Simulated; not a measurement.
Basis sets compared for WS2(OMe)2 (C₂H₆O₂S₂W). The state is a singlet with charge 0. Geometry PBE-D4/def2-SVP. The program on 4 threads of Intel Xeon Platinum 8259CL on a shared host; times are rough, and most runs start from earlier orbitals.

```xyz
13

W    -0.220    0.499   -0.123
S    -1.375    1.770    1.187
S    -0.057    1.507   -2.027
O    -1.108   -1.132   -0.349
C    -2.345   -1.684   -0.747
H    -3.169   -1.283   -0.118
H    -2.297   -2.786   -0.625
H    -2.551   -1.444   -1.812
O     1.490    0.246    0.592
C     2.670    0.942    0.935
H     3.071    1.486    0.053
H     3.425    0.208    1.285
H     2.465    1.670    1.749
```

In the def2 sets W takes a core potential; there is no spin–orbit coupling.

Binding counts from free atoms (W quintet, S triplet, O triplet, C triplet, H doublet) in the same basis, without a counterpoise term.

```
                         level  functions  energy (Eh)  HOMO (eV)  LUMO (eV)  binding per atom (eV)  wall time
               PBE-D4/def2-SVP        154   -1092.9640      -5.71      -2.97                      –      2.8 s
PBE-D4/def2-TZVP (with forces)        274   -1093.5201      -5.74      -3.05                      –        7 s
              PBE0-D4/def2-SVP        154   -1092.9588      -6.84      -2.39                      –      4.5 s
             PBE0-D4/def2-TZVP        274   -1093.5137      -6.82      -2.42                      –      9.5 s
            BHLYP-D4/def2-TZVP        274   -1093.7809      -7.74      -1.58                   3.96      9.5 s
```

Q: Estimate the rows for PBE-D4/def2-TZVPD, PBE0-D4/def2-TZVPD, BHLYP-D4/def2-TZVPD.

A: 
| level | functions | energy (Eh) | HOMO (eV) | LUMO (eV) | binding per atom (eV) | wall time |
| --- | --- | --- | --- | --- | --- | --- |
| PBE-D4/def2-TZVPD | 343 | -1093.5229 | -5.79 | -3.12 | – | 9.5 s |
| PBE0-D4/def2-TZVPD | 343 | -1093.5162 | -6.85 | -2.48 | – | 14 s |
| BHLYP-D4/def2-TZVPD | 343 | -1093.7833 | -7.76 | -1.65 | 3.96 | 18 s |
